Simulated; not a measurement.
The strontium ion Sr4+, configuration [Ar] 3d10 4s1.5 4p4 4f0.5 (fractional occupations, a model configuration). All-electron calculation, scalar-relativistic Kohn-Sham, PBE, spin-polarised, spherical densities, point nucleus; open shells are filled with parallel spins first (spin-orbit coupling, left out, can overturn this in heavy ions). Program: a radial shooting solver on a logarithmic mesh with Libxc functionals.

Local quantities along the radius. ELF = 1/(1 + alpha^2) is the electron localisation function; alpha = (tau - tau_W)/tau_unif compares the Pauli kinetic energy density with that of the uniform gas (summed over spins); r v_xc is r times the local exchange-correlation potential of spin up (hartree bohr). tau is taken from the large components.

| r (bohr) | ELF | alpha | r v_xc |
|---|---|---|---|
| 0.002327 | 1.000 | 0.02084 | -0.1169 |
| 0.003079 | 1.000 | 0.02195 | -0.1383 |
| 0.004107 | 0.999 | 0.02399 | -0.1667 |
| 0.005434 | 0.999 | 0.02728 | -0.2013 |
| 0.007247 | 0.999 | 0.03285 | -0.2448 |
| 0.009589 | 0.998 | 0.04205 | -0.2944 |
| 0.01279 | 0.997 | 0.05913 | -0.3514 |
| 0.01692 | 0.992 | 0.09173 | -0.4090 |
| 0.02257 | 0.973 | 0.1651 | -0.4638 |
| 0.02986 | 0.898 | 0.3366 | -0.5046 |
| 0.03983 | 0.634 | 0.7600 | -0.5290 |
| 0.0527 | 0.340 | 1.393 | -0.5415 |
| 0.07029 | 0.348 | 1.369 | -0.5986 |
| 0.093 | 0.613 | 0.7943 | -0.7450 |
| 0.124 | 0.778 | 0.5343 | -0.8638 |
| 0.1641 | 0.674 | 0.6951 | -0.8831 |
| 0.2189 | 0.309 | 1.494 | -0.8254 |
| 0.2896 | 0.368 | 1.309 | -0.9284 |
| 0.3863 | 0.715 | 0.6313 | -1.144 |
| 0.5111 | 0.768 | 0.5490 | -1.176 |
| 0.6817 | 0.498 | 1.003 | -1.005 |
| 0.902 | 0.205 | 1.970 | -0.8464 |
| 1.203 | 0.570 | 0.8685 | -1.015 |
| 1.592 | 0.752 | 0.5741 | -0.9866 |
| 2.123 | 0.275 | 1.622 | -0.7243 |
| 2.809 | 0.016 | 7.916 | -0.5681 |
| 3.747 | 0.006 | 12.90 | -0.4380 |
| 4.957 | 0.002 | 21.34 | -0.3901 |
| 6.612 | 0.000 | 69.71 | -0.2893 |
| 8.748 | 0.000 | 531.1 | -0.1110 |

On this mesh the ELF has minima near r = 0.061, 0.25, 0.90 bohr, which separate the shells, and maxima near 0.12 (0.78), 0.45 (0.78), 1.6 (0.75).

The calculation behind this took 0.31 s of wall time on one thread of Intel Xeon Platinum 8259CL. The host was shared with other jobs.
